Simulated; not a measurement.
Starting geometry of a relaxation: SnH3F, start shape: trigonal monopyramidal, H at the apex.

```xyz
5

Sn     0.0251     0.0435    -0.3280
H      0.0251     0.0435     1.3122
H      1.6653     0.0435    -0.3280
H     -0.7950     1.4639    -0.3280
F     -0.9205    -1.5943    -0.3280
```
Charge 0, spin multiplicity 1.

Where does a relaxation with PBE/def2-TZVP with def2 ECPs, restricted as run take it?

After 6 energy evaluations the energy has fallen by 1.23 eV and the intended bonds are there, in a shape that is tetrahedral. The end point (C3v): minimum.

Final distances Sn1–H2 1.715 Å, Sn1–H3 1.715 Å, Sn1–H4 1.715 Å, Sn1–F5 1.952 Å; angles at Sn1 105, 105, 105, 114, 114, 114°.

Bonds are judged by distance (1.2 times the sum of covalent radii, 1.32 for bridging hydrogen, 1.5 where pieces are held stiffly; atoms across a flat four-ring of two O, N, S or halogen bridges, and doubly bridged s-block atoms, are not joined).

The first relaxation and Hessian took very roughly 17 core-seconds.
